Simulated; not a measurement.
Consider the ligand exchange at the Si–C bond: `O[SiH](S)CCl` + HCl → `O[SiH](S)Cl` + `CCl`.

Isolated molecules relaxed with PBE0-D4/def2-TZVP; ΔE leaves out vibrations. CCSD(T)/CBS is the MP2 limit (def2-TZVPP, def2-QZVPP) plus CCSD(T) − MP2 in def2-TZVPP, frozen cores. This one scheme is used for every species. DFT in def2-TZVPP. Each species was taken in one conformer, which may not be the lowest.

CCSD(T)/CBS gives -104.4 kJ/mol.

Another level gave -102.4 kJ/mol. Which?
A. PBE-D4/def2-TZVPP
B. BHLYP/def2-TZVPP
C. PBE/def2-TZVPP
D. RPA@PBE/def2-TZVPP

A. PBE-D4 -102.4, PBE -106.9, RPA@PBE/def2-TZVPP -97.4, BHLYP -114.9 kJ/mol.

Largest T1 diagnostic among the species: 0.011.

The D4 term adds +7.0 kJ/mol with B3LYP and +4.1 kJ/mol with PBE0; it sums over pairs of atoms, weighted by their polarisabilities, and B3LYP, whose exchange is more repulsive, gets the larger term. At CCSD(T), def2-SVP lies +6.1 kJ/mol from the extrapolated value and def2-TZVPP +3.1 kJ/mol.

B3LYP here is the variant with VWN-RPA as its local correlation; programs differ in this.

CCSD(T)/CBS has its own doubt, a few kJ/mol and more with outer-core shells, so smaller differences from it don't rank the levels.

Wall times of runs on species here (2 to 10 atoms): CCSD(T)/def2-SVP single point (4 runs), 0.1 to 3.2 s each; PBE0-D4/def2-TZVP vibrational analysis (4 runs), 1.5 s to 3 min each. They ran on 2 to 4 threads of Arm Neoverse V1 (where recorded). Some hosts were shared, so the times are rough. The program was a development build.
